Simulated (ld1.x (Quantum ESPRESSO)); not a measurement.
## PBE ultrasoft dataset for selenium, scalar-relativistic all-electron reference.

ld1.x (Quantum ESPRESSO) 7.5 input, shortened:

```
&input
   title='Se', zed=34., rel=1, dft='PBE', iswitch=3,
   config='[Ar] 3d10 4s2 4p4 4d-2'
 /
 &inputp
   pseudotype=3, tm=.true., lloc=-1, rcloc=1.30,
   nlcc=.true.,
   which_augfun='PSQ', rmatch_augfun=0.95
 /
6
4S  1  0   2.00   0.00  1.25  1.60  0.0
4S  1  0   0.00  -0.95  1.25  1.60  0.0
4P  2  1   4.00   0.00  1.35  1.45  0.0
4P  2  1   0.00   2.30  1.35  1.45  0.0
4D  3  2  -2.00   0.05  1.10  1.40  0.0
4D  3  2  -2.00   0.95  1.10  1.40  0.0
 &test
   configts(1)='4s2 4p4'
 /
```

All-electron outer shells of the reference configuration (PBE, scalar-relativistic, ld1.x):

```json
{"shell": "3p", "level (eV)": "-152.98", "outermost node (bohr)": "0.21", "outermost maximum (bohr)": "0.50"}
{"shell": "3d", "level (eV)": "-53.12", "outermost node (bohr)": "–", "outermost maximum (bohr)": "0.45"}
{"shell": "4s", "level (eV)": "-17.29", "outermost node (bohr)": "0.70", "outermost maximum (bohr)": "1.51"}
{"shell": "4p", "level (eV)": "-6.51", "outermost node (bohr)": "0.74", "outermost maximum (bohr)": "1.82"}
```

Does the generator finish with these settings?

No. ld1.x (Quantum ESPRESSO) 7.5 stopped with "chargeps: negative rho": the spherical valence density built from the smooth waves and the augmentation charge turned negative at some radius.

The calculation behind this lasted 0.15 s of wall time on one thread (processor not recorded).
